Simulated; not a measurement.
A barrier at the coupled-cluster level

Start structure (CH6ClNSi, singlet), relaxed at PBE0-D4/def2-TZVP:

```
10
angstrom
Si -0.7052 1.1758 -0.1289
N 0.3801 -0.0559 -0.5597
C 0.5083 -1.3085 0.1583
H -2.0386 0.5769 0.0999
H -0.6863 2.2002 -1.1952
Cl -0.2488 2.1615 1.6388
H 1.2129 0.2086 -1.0627
H 1.2419 -1.2655 0.9714
H -0.4556 -1.5755 0.5982
H 0.7913 -2.1177 -0.5200
```

The step: CH₆ClNSi ([CH3][NH][SiH2][Cl]) → CH₅N ([CH3][NH2]) + SiHCl ([SiH][Cl]) (still joined by a long Si–N bond); bonds formed: N2–H4; bonds broken: Si1–H4; bonds weakened to dative contacts: Si1–N2. Basis: def2-TZVPP and def2-QZVPP; cores frozen in the correlated methods. Extrapolation: Hartree–Fock as exp(−7.88 √X), correlation as X^−2.97. Energies below are by CCSD(T) at an estimated basis limit (MP2 extrapolated from triple and quadruple zeta, plus CCSD(T) − MP2 in triple zeta).

What are the electronic barrier and the energy of the step, from the start structure to the end structure? (To be estimated.)

The calculation gives: Barrier 3.126 eV; step energy 1.365 eV (uphill); reverse barrier, their difference, 1.761 eV. Barrier and step energy count from the start structure, the reverse barrier from the end structure.

The saddle point: One imaginary mode of 1538i cm⁻¹.
| pair | start (Å) | saddle (Å) | end (Å) |
| --- | --- | --- | --- |
| N2–H4 | 2.59 | 1.39 | 1.02 |
| Si1–N2 | 1.70 | 1.85 | 2.01 |
| Si1–H4 | 1.48 | 1.62 | 2.52 |

Zero-point energy (harmonic, PBE0-D4): ZPE is 2.006 eV at the start and 1.931 eV at the saddle, so the barrier goes from 3.126 to 3.051 eV.

The T1 diagnostic stays at or below 0.013. The restricted Hartree–Fock reference is unstable towards an unrestricted one at one or more of these structures.

Losses and insertions of silylenes and their heavier kin drive the gas-phase chemistry of silicon and germanium vapour deposition.

Labels in which every atom is bracketed show which atoms are joined, not bond orders.

For scale, one of the runs: CCSD(T)/def2-TZVPP, 230 basis functions, launched by `dft run in.yaml --threads 4 --pin off --events-out ev --progress --plain --max-ram 9574MiB`. Time: 21 s of wall clock on 4 CPU threads of an AMD EPYC 9R45; the host was shared. Peak host memory: 3.8 GiB.
